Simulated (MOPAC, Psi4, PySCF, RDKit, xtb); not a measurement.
Two geometries of SMILES C#CCCC=O, relaxed at B3LYP-D3(BJ)/def2-SVP with one dihedral held; other torsions can differ between them too.

Structure A

```
12

C     -2.8695    -0.0500     0.3760
C     -1.6905    -0.3264     0.3945
C     -0.2628    -0.6294     0.4114
C      0.6142     0.5853     0.0344
C      2.0804     0.1991    -0.0174
O      2.5120    -0.6451    -0.7614
H     -3.9170     0.1840     0.3595
H     -0.0406    -1.4467    -0.2950
H      0.0220    -0.9989     1.4122
H      0.3226     0.9403    -0.9683
H      0.4556     1.4109     0.7444
H      2.7645     0.7481     0.6827
```

Structure B

```
12

C     -2.8754    -0.0405     0.3684
C     -1.6989    -0.3275     0.3913
C     -0.2737    -0.6435     0.4126
C      0.6139     0.5610     0.0627
C      2.0790     0.1975    -0.0424
O      2.4807    -0.8852    -0.3872
H     -3.9207     0.2022     0.3490
H     -0.0537    -1.4611    -0.2934
H      0.0061    -1.0255     1.4096
H      0.3208     0.9833    -0.9171
H      0.4849     1.3782     0.7910
H      2.7972     1.0322     0.1740
```

Task: Which is lower in energy at the level DF-MP2 (frozen core)/cc-pVTZ // B3LYP-D3(BJ)/def2-SVP (Psi4), and by how much?

Result: B is lower, by 1.27 kcal/mol (dihedral C3–C4–C5–O6: 60° in A, 30° in B).

E(B) − E(A) in kcal/mol at the other levels, on the same two geometries: MMFF94 // B3LYP-D3(BJ)/def2-SVP (RDKit) -1.58; B3LYP/def2-TZVP // B3LYP-D3(BJ)/def2-SVP (Psi4) -1.26; B3LYP-D3(BJ)/def2-TZVP // B3LYP-D3(BJ)/def2-SVP (Psi4) -1.27; PBE/def2-TZVP // B3LYP-D3(BJ)/def2-SVP (Psi4) -1.33; PBE-D3(BJ)/def2-TZVP // B3LYP-D3(BJ)/def2-SVP (Psi4) -1.33; r2SCAN/def2-TZVP // B3LYP-D3(BJ)/def2-SVP (Psi4) -1.47; HF/cc-pVTZ // B3LYP-D3(BJ)/def2-SVP (Psi4) -1.39; UFF // B3LYP-D3(BJ)/def2-SVP (RDKit) 2.13; AM1, restricted, heats of formation // B3LYP-D3(BJ)/def2-SVP (MOPAC) -0.49; PM6, restricted, heats of formation // B3LYP-D3(BJ)/def2-SVP (MOPAC) -0.58; GFN1-xTB // B3LYP-D3(BJ)/def2-SVP (xtb) -0.87; restricted B3LYP/6-31G*, spherical d, density fitting // B3LYP-D3(BJ)/def2-SVP (PySCF) -1.41; restricted B3LYP/6-311+G**, spherical d, density fitting // B3LYP-D3(BJ)/def2-SVP (PySCF) -1.28; restricted B3LYP/3-21G // B3LYP-D3(BJ)/def2-SVP (PySCF) -2.12; restricted BP86/6-31G*, spherical d, density fitting // B3LYP-D3(BJ)/def2-SVP (PySCF) -1.46.
